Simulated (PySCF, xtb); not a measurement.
CH5Ge2N, SMILES [CH]1=[N][GeH2][GeH2]1.

Harmonic wavenumbers (cm⁻¹) from GFN2-xTB in xtb at its own minimum, in rising order: 45, 152, 188, 219, 325, 361, 413, 455, 538, 604, 640, 786, 803, 844, 1159, 1564, 1665, 1718, 1749, 1840, 2974.

Question: What does PySCF with PBE-D3(BJ)/def2-SVP give at its own minimum? (Estimate from the structure and the level; the computed values follow.)

Answer: 162, 245, 309, 338, 456, 493, 509, 560, 597, 660, 680, 830, 838, 848, 1213, 1571, 2010, 2037, 2044, 2068, 2947. Paired by order, the mean absolute difference is 115 cm⁻¹ and the zero-point energies are 27.2 and 30.6 kcal/mol.
